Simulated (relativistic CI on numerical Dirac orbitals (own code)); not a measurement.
Sensitivity of the levels of Lr16+ to α and to the nuclear radius

Computed by Dirac-Coulomb-Breit CI, orbitals from a KLI potential per configuration, derivatives by finite differences, unscaled Slater integrals, QED left out (own radial code, finite nucleus).

Configuration list (outside the closed core [Xe] 4f14 5d10 6s2): 5f7. The list is cut by size and lacks configurations that can hold low levels.

With x = (α/α₀)² − 1 an excitation energy changes as ω = ω₀ + qx; K = 2q/ω₀ is the relative enhancement. Terms are leading LS components, so labels can repeat. The field-shift factor is F = δν/δ⟨r²⟩ for the transition from the lowest level.

Lowest level 5f7 8S°_7/2.

```tsv
Level	ω₀ (cm⁻¹)	q (cm⁻¹)	K	F (GHz/fm²)
5f7 8S°_7/2	29002.5	-19490	-1.34	-7.58
5f7 6P°_5/2	40541.9	-4473	-0.221	2.02
5f7 6I°_7/2	42951.4	-268.8	-0.0125	4.63
5f7 6I°_9/2	44075.2	-7794	-0.354	0.608
5f7 6P°_3/2	47038.2	2658	0.113	6.68
5f7 6I°_17/2	48453.6	-3095	-0.128	3.77
5f7 6I°_11/2	50585.7	29.86	0.00118	5.68
5f7 6I°_13/2	52975.9	1972	0.0744	7.04
5f7 6D°_9/2	54296.5	3483	0.128	7.97
5f7 6I°_15/2	54440.6	6203	0.228	9.55
5f7 4D°_7/2	58266.2	-181.3	-0.00622	6.35
5f7 4G°_5/2	62059.7	-1394	-0.0449	6.13
5f7 6I°_7/2	64611.9	10630	0.329	13.1
5f7 6G°_11/2	65365.7	-381	-0.0117	7.06
5f7 6P°_5/2	66592.1	11540	0.347	13.7
5f7 4F°_9/2	66731.6	-1360	-0.0408	6.66
5f7 6D°_1/2	66878.9	17310	0.518	17
5f7 4N°_17/2	68291.6	3134	0.0918	9.43
5f7 6D°_3/2	68363.0	16080	0.47	16.5
5f7 6G°_3/2	69150.3	2511	0.0726	9.07
5f7 4H°_13/2	71714.8	-1932	-0.0539	6.94
5f7 4G°_11/2	71810.1	-953.3	-0.0266	7.47
5f7 6G°_13/2	73417.4	3469	0.0945	10.1
```

At this charge energies of transitions that change n are usually good to better than 1 %, and those within a shell (Δn = 0) to a few per cent. Terms inside the open d or f shell come out 10 to 20 % too wide with unscaled integrals.
